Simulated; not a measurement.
Reactions of CH$_{5}$FOSiTe, SMILES `C[Si](O)(F)[TeH]`.

Computed with an electronic-structure code on PBE0-D4/def2-TZVP structures; ΔE is electronic, products minus reactants. CCSD(T)/CBS adds triple-zeta CCSD(T) − MP2 to the extrapolated MP2 energy (def2 sets, frozen cores). This one scheme is used for every species. DFT in def2-TZVPP. B3LYP here is the variant with VWN-RPA as its local correlation; programs differ in this. def2 core potentials past Kr. For As, Ge, Se, Sn, Te outer-core shells are correlated without core-valence functions, which leaves a few kJ/mol of doubt a bond. Scalar relativity is left out up to krypton. Each species was taken in one conformer, which may not be the lowest.

```csv
reaction,PBE0-D4 (eV),HF/CBS(def2) (eV),B3LYP-D4 (eV),ωB97M-V (eV),CCSD(T)/CBS(def2) (eV)
`C[Si](O)(F)[TeH]` + `[OH][GeH]([OH])[GeH3]` → `[CH3][Ge]([OH])([OH])[GeH3]` + `O[SiH](F)[TeH]`,0.15,0.16,0.14,0.16,0.10
`C[Si](O)(F)[TeH]` + `[CH3][ZnH]` → `[CH3][Zn][TeH]` + `C[SiH](O)F`,-0.63,-0.96,-0.64,-0.64,-0.73
`C[Si](O)(F)[TeH]` + NH₃ → `C[Si](N)(O)F` + H₂Te,-0.05,-0.32,-0.13,-0.16,-0.09
`C[Si](O)(F)[TeH]` + `[Cl][SnH2][SeH]` → `C[Se][SnH2][Cl]` + `O[SiH](F)[TeH]`,0.67,0.65,0.64,0.69,0.64
`C[Si](O)(F)[TeH]` + `C[SiH3]` → `C[SiH2][TeH]` + `C[SiH](O)F`,0.02,-0.06,0.03,0.02,-0.01
`C[Si](O)(F)[TeH]` + `N[AsH2]` → `N[AsH][TeH]` + `C[SiH](O)F`,-0.03,-0.08,-0.10,0.00,-0.03
`C[Si](O)(F)[TeH]` + `N=C[SiH3]` → `N=C([SiH3])[TeH]` + `C[SiH](O)F`,0.78,0.86,0.71,0.80,0.74
```

Largest T1 diagnostic: 0.014, for `[CH3][ZnH]`.

Wall-clock times of runs on species here (3 to 13 atoms): PBE0-D4/def2-TZVPP single point (18 runs), 0.25 to 13 s each on 2 to 4 threads, plus one NVIDIA H100 GPU for one of the runs; PBE0-D4/def2-TZVP vibrational analysis (14 runs), 1.5 s to 2.9 min each on 2 to 4 threads. They ran on various AMD EPYC, Arm Neoverse and Intel Xeon processors (where recorded). Some hosts and some GPUs were shared with other jobs. The program was a development build.
